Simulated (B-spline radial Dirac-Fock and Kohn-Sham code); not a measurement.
**X-ray lines that fill the 3d3/2 vacancy in Cf⁵⁺**

System: the Cf⁵⁺ ion, configuration [Rn] 5f7, inside a Watson sphere of charge -5 and radius 2 Å (a model of the Madelung potential; inside it an electron's potential energy is raised by 36.0 eV).

Input of the calculation (task.json; shells as n, l, electrons):

```json
{"items": [{
  "Z": 98,
  "q": 5,
  "cfg": [[1, 0, 2], [2, 0, 2], [2, 1, 6], [3, 0, 2], [3, 1, 6], [3, 2, 10], [4, 0, 2], [4, 1, 6], [4, 2, 10], [4, 3, 14], [5, 0, 2], [5, 1, 6], [5, 2, 10], [5, 3, 7], [6, 0, 2], [6, 1, 6]],
  "A": 251,
  "rrms": 5.8435,
  "watson": [-5, 2.0],
  "do": ["binding", "quiet", "decay"],
  "holes": ["K", "L1", "L2", "L3", "M1", "M2", "M3", "M4", "M5", "N1", "N2", "N3", "N4", "N5", "N6", "N7"]
}]}
```

Command: `python xray_run.py task.json out`

Level of theory: a relativistic independent-particle model: LDA orbitals of the hole state, radiative multipoles to third order, Auger rates from the Coulomb interaction with a continuum orbital, Dirac-Fock energies; a radial B-spline solver.

| line | multipole | energy (eV) | rate (s⁻¹) | share (%) |
| --- | --- | --- | --- | --- |
| M4-N2 | E1 | 2856.2 | 1.65e+13 | 3.94 |
| M4-N3 | E1 | 3189.5 | 1.32e+12 | 0.315 |
| M4-N6 | E1 | 3948.3 | 3.73e+14 | 88.9 |
| M4-O2 | E1 | 4145.3 | 4.04e+12 | 0.963 |
| M4-O3 | E1 | 4229.1 | 3.27e+11 | 0.0780 |
| M4-P2 | E1 | 4464.3 | 8.05e+11 | 0.192 |
| M4-O6 | E1 | 4489.7 | 2.32e+13 | 5.54 |

The listed lines hold 99.9 % of the radiative rate. The radiative width is 0.276 eV in the length form and 0.278 eV in the velocity form; the two differ because the transition energies are not eigenvalue differences of the potential that gave the orbitals.
